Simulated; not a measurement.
Reactions of CH$_{8}$OSi$_{3}$, SMILES `[SiH3][SiH]1CO[SiH2]1`.

Computed with an electronic-structure code on PBE0-D4/def2-TZVP structures; ΔE is electronic, products minus reactants. CBS: MP2 limit from def2 TZ/QZ plus the TZ coupled-cluster correction, frozen cores. This one scheme is used for every species. Elements past krypton have def2 core potentials. For In, Sn outer-core shells are correlated without core-valence functions, which leaves a few kJ/mol of doubt a bond. One conformer a species, not always the lowest. Close contacts that the SMILES don't draw, and that count in the energies: H···Al 1.98 Å in `[CH3][AlH][SiH2]S[SiH3]`.

| reaction | CCSD/CBS(def2) (eV) |
| --- | --- |
| `[SiH3][SiH]1CO[SiH2]1` + `N=CO` → `O/C=N/[SiH3]` + `C1O[SiH2][SiH2]1` | -0.41 |
| `[SiH3][SiH]1CO[SiH2]1` + `NC(N)N` → `NC(N)(N)[SiH3]` + `C1O[SiH2][SiH2]1` | 0.45 |
| `[SiH3][SiH]1CO[SiH2]1` + `C=C[SiH2]O` → `C1O[SiH2][SiH2]1` + `C=C[SiH2]O[SiH3]` | -1.05 |
| `[SiH3][SiH]1CO[SiH2]1` + `C[S][Sn][OH]` → `C[S][Sn][O][SiH3]` + `C1O[SiH2][SiH2]1` | -1.07 |
| `[SiH3][SiH]1CO[SiH2]1` + `[CH3][AlH][SiH2]S` → `[CH3][AlH][SiH2]S[SiH3]` + `C1O[SiH2][SiH2]1` | -0.70 |
| `[SiH3][SiH]1CO[SiH2]1` + `[CH3][In]([NH2])[OH]` → `[CH3][In]([NH2])[O][SiH3]` + `C1O[SiH2][SiH2]1` | -1.11 |
| `[SiH3][SiH]1CO[SiH2]1` + `[OH][In]([OH])[SH]` → `[OH][In]([SH])[O][SiH3]` + `C1O[SiH2][SiH2]1` | -1.04 |

Question: Give the CCSD(T)/CBS values in the same order. (Best estimate.)

Answer: The calculation gave: -0.38, 0.44, -1.00, -1.03, -0.74, -1.06, -1.00 eV.

Largest T1 diagnostic: 0.016, for `C[S][Sn][OH]`.

Wall-clock times of runs on species here (6 to 14 atoms): PBE0-D4/def2-TZVP relaxation (16 runs), 8 s to 1.7 min each on 2 to 4 threads, plus one NVIDIA H100 GPU for 2 of the runs; PBE0-D4/def2-TZVP vibrational analysis (12 runs), 23 s to 4 min each on 2 to 4 threads, plus one NVIDIA H100 GPU for one of the runs. They ran on various AMD EPYC, Arm Neoverse and Intel Xeon processors (where recorded). Some hosts and some GPUs were shared, and the program was a development build.
